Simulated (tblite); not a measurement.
Start geometry of `[CH2][C@@H](C=C)CCC` [radical] from a force field or distance geometry (Å):
```
atom  x, y, z in Å
C1    -1.4968    1.9895   -0.0213
C2    -0.8859    0.6514    0.1778
C3    -1.7068   -0.4059   -0.4975
C4    -2.3668   -1.3796    0.1256
C5     0.5753    0.6472   -0.3062
C6     1.3237   -0.6433    0.0232
C7     2.7833   -0.5666   -0.4195
H8    -1.2790    2.5816   -0.9022
H9    -2.3241    2.2994    0.6140
H10   -0.8712    0.4600    1.2741
H11   -1.7909   -0.3457   -1.5873
H12   -2.9568   -2.1154   -0.4192
H13   -2.3352   -1.4897    1.2241
H14    1.1150    1.4950    0.1354
H15    0.6009    0.8170   -1.3983
H16    0.8528   -1.4996   -0.4514
H17    1.2921   -0.8181    1.1100
H18    3.3023    0.2485    0.0826
H19    2.8561   -0.4164   -1.4915
H20    3.3068   -1.4986   -0.1592
```

What comes out of this run: GFN2-xTB geometry optimisation, gas phase in tblite 0.8.0?

```
atom  x, y, z in Å
C1    -1.5697    1.8878   -0.0325
C2    -0.8267    0.6442    0.2519
C3    -1.6218   -0.4155   -0.4765
C4    -2.4279   -1.2828    0.1121
C5     0.6224    0.6832   -0.2489
C6     1.3622   -0.6190    0.0465
C7     2.7957   -0.5855   -0.4687
H8    -1.4461    2.3794   -0.9789
H9    -2.3947    2.1813    0.5869
H10   -0.8430    0.4261    1.3244
H11   -1.5347   -0.3856   -1.5544
H12   -3.0066   -1.9950   -0.4518
H13   -2.5367   -1.3205    1.1835
H14    1.1403    1.5152    0.2337
H15    0.6242    0.8693   -1.3254
H16    0.8264   -1.4497   -0.4185
H17    1.3671   -0.7930    1.1252
H18    3.3510    0.2258   -0.0027
H19    2.8097   -0.4337   -1.5458
H20    3.3036   -1.5213   -0.2469
```

The energy falls by 0.086 eV over 72 L-BFGS steps, the largest force on an atom goes from 1.00 to 0.010 eV/Å, and the atoms move by 0.136 Å rms after alignment. The bond that changes most is C4–H13 (ends: carbon bonded to C and 2 H; hydrogen on carbon), which shortens by 0.027 Å. Bonds longer at the end by more than 0.005 Å: 2 of 19; shorter: 13. Among the angles that change most is C1–C2–C3, from 110.5° to 103.5°. Among the dihedrals that turn most is C5–C2–C3–C4, from 122° to 134°. Rotational constants go from 3811, 1519, 1170 to 4110, 1487, 1179 MHz. The orientation of the end geometry is arbitrary; only internal coordinates are fixed.

On Arm Neoverse V2, one thread (shared host), this took 0.33 s wall.

Its GFN2-xTB frequencies are all real (lowest 68 cm⁻¹). 3 starts were optimised and ended at 0.00, 1.62 and 3.65 kcal/mol (GFN2-xTB); the lowest of these is shown.

One conformer stands for the species.

These are computed values.
